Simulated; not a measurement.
Correlation energies from several functionals, in hartree. Species: Bk4+ [Rn] 5f7; Hs+ [Rn] 5f14 6d5 7s2; Sc3+ [Ar]; Bi3+ [Hg]. Calculated with a radial shooting solver on a logarithmic mesh with Libxc functionals: non-relativistic Kohn-Sham, PBE, spin-polarised, spherical densities, point nucleus. Every spin shell is full or empty, so the densities are truly spherical. Functionals are evaluated on that one density, not self-consistently.

| functional | Bk4+ | Hs+ | Sc3+ | Bi3+ |
|---|---|---|---|---|
| PW92 | -10.085 | -11.620 | -1.5508 | -8.5235 |
| VWN5 | -10.125 | -11.665 | -1.5581 | -8.5580 |
| PZ | -10.089 | -11.631 | -1.5478 | -8.5314 |
| Wigner | -4.9893 | -5.7294 | -0.95265 | -4.3536 |
| PBEsol | -6.6990 | -7.8106 | -0.87436 | -5.6067 |
| LYP | -5.1600 | -5.9406 | -0.80267 | -4.4178 |
| AM05 | -9.5448 | -11.022 | -1.4128 | -8.0394 |
| Tao-Mo | -5.8939 | -6.8995 | -0.70002 | -4.9044 |

Timing: 4 timed runs behind this took 0.15 to 0.41 s of wall time each, on one thread (processor not recorded).
